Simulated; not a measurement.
Program: an electronic-structure code.

Input file:

```yaml
crystal:
  periodic: [false, false, false]
  atoms:
    - { symbol: F, position_ang: [-2.168898, 0.345763, -0.061683] }
    - { symbol: Si, position_ang: [-0.570797, 0.636074, 0.069709] }
    - { symbol: Si, position_ang: [0.14345, -0.031829, 2.194457] }
    - { symbol: O, position_ang: [0.247962, -0.298681, -1.017856] }
    - { symbol: As, position_ang: [0.354786, -0.116545, -2.819078] }
    - { symbol: H, position_ang: [-0.400079, 2.088648, -0.235052] }
    - { symbol: H, position_ang: [1.612044, 0.216225, 2.327323] }
    - { symbol: H, position_ang: [-0.130575, -1.488124, 2.384173] }
    - { symbol: H, position_ang: [-0.572526, 0.744631, 3.253091] }
    - { symbol: H, position_ang: [1.779358, -0.662145, -2.92115] }
    - { symbol: H, position_ang: [-0.229225, -1.490917, -3.153433] }
basis:
  gaussian: { orbitals: def2-SVP }
hamiltonian:
  xc: pbe0
neb:
  order_check: false
  images: 5
  f_tol: 0.05
  max_iterations: 8
  initial_path: linear
  final_atoms:
    - { symbol: F, position: [-2.05684825, 0.11595806, -0.19045976] }
    - { symbol: Si, position: [-0.44839039, 0.31244546, -0.02364396] }
    - { symbol: Si, position: [0.12643638, 0.02427836, 2.22537955] }
    - { symbol: O, position: [0.33771217, -0.8648979, -0.87672549] }
    - { symbol: As, position: [0.58207442, -1.07680658, -2.65589575] }
    - { symbol: H, position: [-0.14766293, 1.66112546, -0.59201483] }
    - { symbol: H, position: [1.59386938, 0.26286423, 2.38664544] }
    - { symbol: H, position: [-0.19939991, -1.36708095, 2.66006126] }
    - { symbol: H, position: [-0.61626, 0.99751394, 3.08371377] }
    - { symbol: H, position: [1.51366271, 0.12687713, -2.86129253] }
    - { symbol: H, position: [-0.61969357, -0.2491772, -3.1352667] }
```

Command:

```bash
$ dft run input.yaml --threads 2 --pin off --max-ram 3072MiB --backend cpu --events-out ev --progress --plain --runs-dir out
```

Question: Does this input run?

Answer: The program refused the input.

```
Error: 11 input errors — fix all and re-run
  1. invalid value for `neb.final_atoms`: atom 0 takes position alone, and under basis.gaussian position_ang alone
  2. invalid value for `neb.final_atoms`: atom 1 takes position alone, and under basis.gaussian position_ang alone
  3. invalid value for `neb.final_atoms`: atom 2 takes position alone, and under basis.gaussian position_ang alone
  4. invalid value for `neb.final_atoms`: atom 3 takes position alone, and under basis.gaussian position_ang alone
  5. invalid value for `neb.final_atoms`: atom 4 takes position alone, and under basis.gaussian position_ang alone
  6. invalid value for `neb.final_atoms`: atom 5 takes position alone, and under basis.gaussian position_ang alone
  7. invalid value for `neb.final_atoms`: atom 6 takes position alone, and under basis.gaussian position_ang alone
  8. invalid value for `neb.final_atoms`: atom 7 takes position alone, and under basis.gaussian position_ang alone
  9. invalid value for `neb.final_atoms`: atom 8 takes position alone, and under basis.gaussian position_ang alone
 10. invalid value for `neb.final_atoms`: atom 9 takes position alone, and under basis.gaussian position_ang alone
 11. invalid value for `neb.final_atoms`: atom 10 takes position alone, and under basis.gaussian position_ang alone
```

Cost: the PBE0/def2-SVP path search behind this (11 atoms in its input) lasted 0.02 s of wall time on 2 threads of Arm Neoverse V2. The host was shared, and the program was a development build.
